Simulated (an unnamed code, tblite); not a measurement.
Spin states of Co(methallyl)(CO)3 (C₇H₇CoO₃), formally d⁸, each relaxed with PBE-D4/def2-SVP in the unnamed code. Electronic energies in the gas phase.

The xTB rows come from tblite. LC-ωPBE has ω = 0.4 bohr⁻¹. Correlated methods freeze 15 core orbitals; core or outer-core shells of Co are correlated, in sets that lack core-valence functions.

Singlet geometry (Cs within 0.1 Å):

Cartesian coordinates in Å:
```
Co 0.3381 0.6679 0.6500
C -0.6697 0.7732 -1.1821
C -0.6146 -0.5528 -0.6470
C 0.1435 -1.6757 -1.3078
C -1.2583 -0.6870 0.6239
H -1.5588 1.4000 -1.0137
H -0.1017 1.0060 -2.0972
H -0.5340 -2.2405 -1.9852
H 0.9857 -1.2964 -1.9188
H 0.5445 -2.3915 -0.5639
H -2.1648 -0.1043 0.8481
H -1.1675 -1.6382 1.1729
C 1.1486 -0.3132 1.8746
O 1.6623 -0.9572 2.6924
C -0.4324 2.0527 1.5124
O -0.8756 2.9539 2.0914
C 1.8021 1.2887 -0.1186
O 2.7525 1.7143 -0.6314
```

Triplet geometry:

```xyz
18

Co    0.357   -0.946   -0.509
C     0.791    1.708    0.594
C    -0.325    0.858    0.647
C    -1.633    1.312    0.020
C    -0.313   -0.390    1.366
H     1.719    1.460    1.130
H     0.772    2.632   -0.003
H    -2.237    1.861    0.775
H    -1.468    1.991   -0.838
H    -2.248    0.456   -0.325
H     0.471   -0.555    2.123
H    -1.280   -0.861    1.608
C    -0.247   -2.651   -0.540
O    -0.667   -3.731   -0.515
C     2.082   -1.293   -0.138
O     3.180   -1.537    0.140
C     0.458   -0.313   -2.213
O     0.588   -0.001   -3.321
```

Run but left out: HF/6-31G (singlet: restricted singlet, unstable in another Hartree–Fock run and untested here).

Only these spin states were relaxed. The triplet has other bonds than the singlet, so the gap mixes isomer and spin.

(1) Estimate which spin state lies lowest at each of these levels, and by how much: GFN1-xTB; GFN2-xTB; LDA (SPW92)/def2-TZVP; PBE-D4/def2-TZVP; r2SCAN-D4/def2-TZVP; PBE0-D4/def2-TZVP; LC-ωPBE/def2-TZVP; RPA@PBE/def2-TZVP.

## Answers

(1) 
```json
{"level": "GFN1-xTB", "triplet − singlet (kJ/mol)": "178.7", "lowest of these": "singlet", "remarks": "–"}
{"level": "GFN2-xTB", "triplet − singlet (kJ/mol)": "160.1", "lowest of these": "singlet", "remarks": "–"}
{"level": "LDA (SPW92)/def2-TZVP", "triplet − singlet (kJ/mol)": "201.1", "lowest of these": "singlet", "remarks": "restricted SCF unstable in HF (singlet)"}
{"level": "PBE-D4/def2-TZVP", "triplet − singlet (kJ/mol)": "155.7", "lowest of these": "singlet", "remarks": "restricted SCF unstable in HF (singlet)"}
{"level": "r2SCAN-D4/def2-TZVP", "triplet − singlet (kJ/mol)": "129.1", "lowest of these": "singlet", "remarks": "restricted SCF unstable in HF (singlet)"}
{"level": "PBE0-D4/def2-TZVP", "triplet − singlet (kJ/mol)": "108.1", "lowest of these": "singlet", "remarks": "restricted SCF unstable in HF (singlet)"}
{"level": "LC-ωPBE/def2-TZVP", "triplet − singlet (kJ/mol)": "129.5", "lowest of these": "singlet", "remarks": "restricted SCF unstable in HF (singlet)"}
{"level": "RPA@PBE/def2-TZVP", "triplet − singlet (kJ/mol)": "149.3", "lowest of these": "singlet", "remarks": "restricted SCF unstable in HF (singlet)"}
```

Change of the triplet − singlet gap on mixing in exact exchange, in kJ/mol: PBE to PBE0 (25 % exact exchange) -47.6. The xTB methods have no spin-polarisation term.

Time and hardware: 18 timed runs behind this (inputs of 18 atoms), on 1 to 2 threads of AMD EPYC 7R13, plus one NVIDIA H100 GPU for 14 of the runs. For example: PBE-D4/def2-TZVP single point in the unnamed code (2 runs), 6.5 to 12 s each on one NVIDIA H100 GPU, with 2 threads; LC-wPBE/def2-TZVP single point in the unnamed code (2 runs), 8 to 11 s each on one NVIDIA H100 GPU, with 2 threads; PBE0-D4/def2-TZVP single point in the unnamed code (2 runs), 9.5 to 10 s each on one NVIDIA H100 GPU, with 2 threads; r2SCAN-D4/def2-TZVP single point in the unnamed code (2 runs), 8.5 to 13 s each on one NVIDIA H100 GPU, with 2 threads; PBE-D4/def2-SVP relaxation in the unnamed code (2 runs), 24 to 56 s each on one NVIDIA H100 GPU, with 2 threads. The times give a sense of scale, and aren't a controlled comparison. The hosts and some GPUs were shared, so the times are rough. The unnamed code was a development build.
